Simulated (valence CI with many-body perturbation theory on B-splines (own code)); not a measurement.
Which ion has this spectrum?

A relativistic CI+MBPT calculation for an atom or ion with 40 electrons gives these levels (eV):

```tsv
J	Parity	E	g
0	even	0.00	
1	even	103.27	1.49
4	even	111.22	1.05
2	even	113.68	1.16
3	even	115.44	1.08
2	even	211.63	1.35
0	even	212.17	
4	even	214.41	1.13
3	even	215.38	1.20
5	even	217.81	1.08
6	even	220.05	1.06
1	even	221.26	1.01
3	even	222.50	1.03
4	even	223.67	1.03
```

The energies are calculated, and their last digits are not significant.

(1) Which is it?
A. Rf64+
B. No62+
C. Db65+
D. Lr63+

Results:

(1) A. Rf64+, ground level (4d3/2^4) J=0.

The calculation behind this needed 44 s on one thread of Intel Xeon at 2.3 GHz. The host was shared with other jobs.
